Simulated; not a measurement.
Values are calculated unless marked as measured or tabulated.
Species: the potassium ion K4+. Configuration: [Ne] 3s2 3p3. Level of theory: scalar-relativistic Kohn-Sham, LDA (Slater exchange, VWN5 correlation), spin-polarised, spherical densities, point nucleus; open shells are filled with parallel spins first (a radial shooting solver on a logarithmic mesh with Libxc functionals).

Local quantities along the radius. ELF = 1/(1 + alpha^2) is the electron localisation function; alpha = (tau - tau_W)/tau_unif compares the Pauli kinetic energy density with that of the uniform gas (summed over spins); r v_xc is r times the local exchange-correlation potential of spin up (hartree bohr); 4 pi r^2 rho is in e/bohr. tau is taken from the large components.

r (bohr)	ELF	alpha	r v_xc	4 pi r^2 rho
0.005348	1.000	0.01347	-0.08358	1.393
0.005981	1.000	0.01386	-0.09268	1.698
0.006744	1.000	0.01437	-0.1034	2.092
0.007604	1.000	0.01497	-0.1153	2.569
0.008505	1.000	0.01565	-0.1274	3.099
0.009589	1.000	0.01652	-0.1416	3.772
0.01073	1.000	0.01749	-0.1560	4.510
0.01209	1.000	0.01876	-0.1728	5.432
0.01363	1.000	0.02030	-0.1910	6.498
0.01525	1.000	0.02207	-0.2092	7.631
0.0172	0.999	0.02442	-0.2300	8.993
0.01939	0.999	0.02738	-0.2521	10.50
0.02169	0.999	0.03087	-0.2739	12.02
0.02445	0.999	0.03569	-0.2982	13.74
0.02735	0.998	0.04156	-0.3215	15.38
0.03083	0.998	0.04991	-0.3470	17.12
0.03477	0.996	0.06134	-0.3725	18.76
0.03889	0.994	0.07609	-0.3959	20.10
0.04384	0.990	0.09846	-0.4201	21.23
0.04904	0.984	0.1286	-0.4412	21.93
0.05529	0.970	0.1764	-0.4617	22.20
0.06234	0.941	0.2495	-0.4795	21.95
0.06973	0.889	0.3531	-0.4933	21.27
0.07862	0.786	0.5213	-0.5054	20.13
0.08864	0.628	0.7699	-0.5152	18.75
0.09915	0.462	1.079	-0.5239	17.46
0.1118	0.324	1.443	-0.5353	16.33
0.125	0.258	1.696	-0.5510	15.74
0.141	0.251	1.728	-0.5762	15.80
0.159	0.308	1.499	-0.6115	16.62
0.1778	0.417	1.182	-0.6523	17.97
0.2005	0.568	0.8724	-0.7009	19.74
0.226	0.702	0.6520	-0.7497	21.42
0.2528	0.786	0.5213	-0.7906	22.45
0.285	0.837	0.4409	-0.8245	22.57
0.3188	0.857	0.4078	-0.8434	21.57
0.3595	0.854	0.4143	-0.8470	19.30
0.4053	0.812	0.4806	-0.8323	16.13
0.4533	0.706	0.6453	-0.8041	12.82
0.5111	0.474	1.053	-0.7651	9.492
0.5717	0.242	1.771	-0.7334	7.051
0.6446	0.132	2.562	-0.7235	5.421
0.7268	0.150	2.380	-0.7504	4.784
0.8129	0.302	1.520	-0.8015	4.815
0.9166	0.606	0.8057	-0.8636	5.090
1.033	0.816	0.4753	-0.9138	5.200
1.156	0.886	0.3591	-0.9383	4.926
1.303	0.902	0.3293	-0.9340	4.205
1.458	0.890	0.3518	-0.8998	3.270
1.644	0.847	0.4244	-0.8327	2.217
1.853	0.756	0.5677	-0.7397	1.317
2.073	0.601	0.8156	-0.6365	0.7118
2.337	0.361	1.331	-0.5175	0.3168
2.635	0.145	2.429	-0.3996	0.1189
2.947	0.042	4.757	-0.2983	0.04025
3.323	0.008	11.12	-0.2051	0.01033
3.717	0.001	28.06	-0.1356	0.002366
4.191	0.000	88.53	-0.08049	0.0003823

On this mesh the ELF has minima near r = 0.14, 0.64 bohr, which separate the shells, and maxima near 0.32 (0.86), 1.3 (0.90).

Timing: the calculation behind this took 0.09 s on one thread of Arm Neoverse V2. The host was shared with other jobs, which can slow a run.
